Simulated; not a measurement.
Basis-set extrapolation for CH9N3Si (`CN[SiH](N)N`) (PBE0-D4/def2-TZVP geometry, frozen core). Multiplicity 1, RHF reference.

```tsv
	def2-TZVPP	def2-QZVPP
HF	-495.585693	-495.605870
MP2 correlation	-0.944680	-1.011934
CCSD(T) correlation	-1.026249	not run
```

Energies in hartree. Use E(X) = E(∞) + A·exp(−7.88·√X) for Hartree–Fock and E(X) = E(∞) + B·X^(−2.97) for correlation, with X = 3 and 4, and add CCSD(T) minus MP2 of the smaller set to the MP2 limit.

Task: What is the CCSD(T) energy at the basis-set limit?

Result: HF limit: -495.605870 + (-0.020177) × 0.13774 = -495.60865. MP2 limit: -1.011934 + (-0.067254) × 0.74074 = -1.06175. Higher-order term: -1.026249 − (-0.944680) = -0.08157. Total: -496.75197 hartree, 87.9 kcal/mol below CCSD(T)/def2-TZVPP.

Wall-clock times of runs on this molecule (14 atoms): PBE0-D4/def2-TZVPP single point, 3.5 s; CCSD(T)/def2-TZVPP single point, 4.9 min. They ran on 4 threads of Arm Neoverse V1. The hosts were shared, so the times are rough. The program was a development build.
